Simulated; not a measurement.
Consider the adduct formation: `[CH3][Al]([CH3])[OH]` + H₂S → `[CH3][Al-]([CH3])([OH])[SH2+]`.

Gas-phase electronic energies from the program, PBE0-D4/def2-TZVP geometries. CBS: MP2 limit from def2 TZ/QZ plus the TZ coupled-cluster correction, frozen cores. This one scheme is used for every species. DFT in def2-TZVPP. B3LYP here is the variant with VWN-RPA as its local correlation; programs differ in this. HSE06 is defined as in plane-wave codes. Each species was taken in one conformer, which may not be the lowest.

```json
{"level": "PBE-D4", "ΔE (kJ/mol)": "-44.2", "difference from CCSD(T)/CBS": "-4.6"}
{"level": "revPBE-D4", "ΔE (kJ/mol)": "-43.7", "difference from CCSD(T)/CBS": "-4.1"}
{"level": "BLYP-D4", "ΔE (kJ/mol)": "-37.2", "difference from CCSD(T)/CBS": "2.4"}
{"level": "r2SCAN-D4", "ΔE (kJ/mol)": "-44.3", "difference from CCSD(T)/CBS": "-4.7"}
{"level": "B97M-V", "ΔE (kJ/mol)": "-36.8", "difference from CCSD(T)/CBS": "2.8"}
{"level": "PBE0-D4", "ΔE (kJ/mol)": "-45.0", "difference from CCSD(T)/CBS": "-5.4"}
{"level": "B3LYP-D4", "ΔE (kJ/mol)": "-39.0", "difference from CCSD(T)/CBS": "0.6"}
{"level": "r2SCANh-D4", "ΔE (kJ/mol)": "-44.5", "difference from CCSD(T)/CBS": "-4.9"}
{"level": "r2SCAN0-D4", "ΔE (kJ/mol)": "-44.8", "difference from CCSD(T)/CBS": "-5.2"}
{"level": "HSE06-D4", "ΔE (kJ/mol)": "-44.6", "difference from CCSD(T)/CBS": "-5.0"}
{"level": "BHLYP-D4", "ΔE (kJ/mol)": "-41.4", "difference from CCSD(T)/CBS": "-1.8"}
{"level": "CAM-B3LYP-D4", "ΔE (kJ/mol)": "-38.5", "difference from CCSD(T)/CBS": "1.1"}
{"level": "ωB97X-V", "ΔE (kJ/mol)": "-41.3", "difference from CCSD(T)/CBS": "-1.7"}
{"level": "ωB97M-V", "ΔE (kJ/mol)": "-41.2", "difference from CCSD(T)/CBS": "-1.6"}
{"level": "B2PLYP", "ΔE (kJ/mol)": "-29.9", "difference from CCSD(T)/CBS": "9.7"}
{"level": "PBE-QIDH", "ΔE (kJ/mol)": "-40.8", "difference from CCSD(T)/CBS": "-1.2"}
{"level": "PBE", "ΔE (kJ/mol)": "-33.5", "difference from CCSD(T)/CBS": "6.1"}
{"level": "revPBE", "ΔE (kJ/mol)": "-20.7", "difference from CCSD(T)/CBS": "18.9"}
{"level": "BLYP", "ΔE (kJ/mol)": "-15.8", "difference from CCSD(T)/CBS": "23.8"}
{"level": "r2SCAN", "ΔE (kJ/mol)": "-41.2", "difference from CCSD(T)/CBS": "-1.6"}
{"level": "B3LYP", "ΔE (kJ/mol)": "-22.0", "difference from CCSD(T)/CBS": "17.6"}
{"level": "r2SCANh", "ΔE (kJ/mol)": "-41.2", "difference from CCSD(T)/CBS": "-1.6"}
{"level": "r2SCAN0", "ΔE (kJ/mol)": "-41.2", "difference from CCSD(T)/CBS": "-1.6"}
{"level": "HSE06", "ΔE (kJ/mol)": "-35.5", "difference from CCSD(T)/CBS": "4.1"}
{"level": "CAM-B3LYP", "ΔE (kJ/mol)": "-28.4", "difference from CCSD(T)/CBS": "11.2"}
{"level": "LC-ωPBE", "ΔE (kJ/mol)": "-35.3", "difference from CCSD(T)/CBS": "4.3"}
{"level": "RPA@PBE/def2-TZVPP", "ΔE (kJ/mol)": "-36.2", "difference from CCSD(T)/CBS": "3.4"}
{"level": "MP2/def2-SVP", "ΔE (kJ/mol)": "-44.3", "difference from CCSD(T)/CBS": "-4.7"}
{"level": "CCSD/def2-SVP", "ΔE (kJ/mol)": "-40.6", "difference from CCSD(T)/CBS": "-1.0"}
{"level": "CCSD(T)/def2-SVP", "ΔE (kJ/mol)": "-43.1", "difference from CCSD(T)/CBS": "-3.5"}
{"level": "HF/def2-TZVPP", "ΔE (kJ/mol)": "-16.1", "difference from CCSD(T)/CBS": "23.5"}
{"level": "MP2/def2-TZVPP", "ΔE (kJ/mol)": "-41.1", "difference from CCSD(T)/CBS": "-1.5"}
{"level": "CCSD/def2-TZVPP", "ΔE (kJ/mol)": "-35.4", "difference from CCSD(T)/CBS": "4.2"}
{"level": "CCSD(T)/def2-TZVPP", "ΔE (kJ/mol)": "-39.3", "difference from CCSD(T)/CBS": "0.3"}
{"level": "HF/def2-QZVPP", "ΔE (kJ/mol)": "-14.9", "difference from CCSD(T)/CBS": "24.7"}
{"level": "MP2/def2-QZVPP", "ΔE (kJ/mol)": "-40.9", "difference from CCSD(T)/CBS": "-1.3"}
{"level": "SCS-MP2/def2-QZVPP", "ΔE (kJ/mol)": "-35.4", "difference from CCSD(T)/CBS": "4.2"}
{"level": "HF/CBS(def2)", "ΔE (kJ/mol)": "-14.8", "difference from CCSD(T)/CBS": "24.8"}
{"level": "MP2/CBS(def2)", "ΔE (kJ/mol)": "-41.4", "difference from CCSD(T)/CBS": "-1.8"}
{"level": "CCSD/CBS(def2)", "ΔE (kJ/mol)": "-35.7", "difference from CCSD(T)/CBS": "3.9"}
{"level": "CCSD(T)/CBS", "ΔE (kJ/mol)": "-39.6", "difference from CCSD(T)/CBS": "0"}
```

Largest T1 diagnostic among the species: 0.011.

The D4 term adds −17.0 kJ/mol with B3LYP and −9.6 kJ/mol with PBE0; it sums over pairs of atoms, weighted by their polarisabilities, and B3LYP, whose exchange is more repulsive, gets the larger term. From BLYP to BHLYP (50 % exact exchange), in def2-TZVPP and without D4, ΔE moves by −11.0 kJ/mol. Leaving LDA and LC-ωPBE aside and taking each functional with its dispersion term where it has one, the values spread over 15.1 kJ/mol, from PBE0-D4 to B2PLYP. LDA lies −23.4 kJ/mol from PBE without D4.

CCSD(T)/CBS has its own doubt, a few kJ/mol and more with outer-core shells, so smaller differences from it don't rank the levels.

Wall times of runs on species here (3 to 14 atoms): BLYP-D4/def2-TZVPP single point (3 runs), 0.2 to 4.6 s each; PBE0-D4/def2-TZVPP single point (3 runs), 0.25 to 6.5 s each; BHLYP-D4/def2-TZVPP single point (3 runs), 4 to 75 s each; CCSD(T)/def2-SVP single point (3 runs), 0.15 to 7.5 s each; wB97M-V/def2-TZVPP single point (3 runs), 0.7 to 25 s each; CCSD(T)/def2-TZVPP single point (3 runs), 0.3 s to 12 min each. They ran on 2 to 4 threads of Arm Neoverse V2 (where recorded). Some hosts were shared, so the times are rough. The program was a development build.
